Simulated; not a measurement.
Fl I, configuration [Rn] 5f14 6d10 7s2 7p2 (a chosen configuration; the ground configuration is not known).

Method: Dirac Kohn-Sham, LDA (Slater exchange, Perdew-Wang correlation), spin-unpolarised, spherical densities, point nucleus; open shells fill j = l - 1/2 first; computed with a radial shooting solver on a logarithmic mesh with Libxc functionals.

Energy parts (eV):
part                       energy
total                 -1358838.10
kinetic                2045593.99
electron-nucleus      -3865178.66
Hartree                 480029.25
exchange-correlation    -19282.67

Orbitals (lengths in bohr, moments of r in powers of bohr; r(max) is where P^2 peaks):
orbital  occ.  eigenvalue (eV)       <r^4>      <r^2>   <1/r>    r(max)
1s1/2       2        -202820.9   5.384e-08  0.0001295   203.2  0.004915
2s1/2       2        -41606.41   6.374e-06   0.001837   54.71   0.03311
2p1/2       2        -40294.37   3.337e-06   0.001182   54.19   0.02137
2p3/2       4        -28200.88  0.00001083   0.002336   29.36   0.03386
3s1/2       2        -11181.62   0.0002328    0.01227   18.84   0.09597
3p1/2       2        -10607.93   0.0001891    0.01074   18.61   0.08739
3p3/2       4        -7671.624   0.0004410    0.01676   11.99    0.1116
3d3/2       4        -6886.133   0.0002639    0.01223   11.90   0.08413
3d5/2       6        -6400.839   0.0003250    0.01374   10.98   0.08993
4s1/2       2        -3219.940    0.004381    0.05528   7.924    0.2130
4p1/2       2        -2951.244    0.004246    0.05379   7.762    0.2079
4p3/2       4        -2109.426    0.008770    0.07794   5.516    0.2520
4d3/2       4        -1726.157    0.008240    0.07369   5.352    0.2379
4d5/2       6        -1594.323    0.009756    0.08042   5.023    0.2490
4f5/2       6        -1091.619    0.007858    0.06839   4.814    0.2027
4f7/2       8        -1052.594    0.008498    0.07132   4.692    0.2074
5s1/2       2        -850.4620     0.06253     0.2123   3.646    0.4234
5p1/2       2        -731.9802     0.06854     0.2207   3.513    0.4278
5p3/2       4        -486.7724      0.1403     0.3160   2.643    0.5102
5d3/2       4        -324.5315      0.1823     0.3536   2.443    0.5256
5d5/2       6        -290.6548      0.2178     0.3863   2.306    0.5483
6s1/2       2        -160.7838       1.039     0.8635   1.627    0.8331
6p1/2       2        -117.6888       1.377     0.9836   1.504    0.8740
5f5/2       6         -98.1829      0.4367     0.5161   1.948    0.5845
5f7/2       8         -90.8081      0.4817     0.5410   1.897    0.5967
6p3/2       4         -64.3597       3.380      1.526   1.133     1.067
6d3/2       4         -17.1509       11.19      2.583  0.8724     1.258
7s1/2       2         -13.6957       46.12      5.456  0.5918     1.893
6d5/2       6         -12.8649       16.07      3.044  0.8027     1.335
7p1/2       2          -5.1712       143.7      9.102  0.4598     2.249
7p3/2       0          -1.5446       874.7      21.46  0.2969     3.252

The highest occupied level is 7p1/2 at -5.171 eV. Summed over all electrons, <r^2> = 83.35 bohr^2, which gives a Langevin (diamagnetic) susceptibility term of -66 x 10^-6 cm^3/mol.

Timing: the run behind this took 0.35 s (wall time) on one thread (processor not recorded).
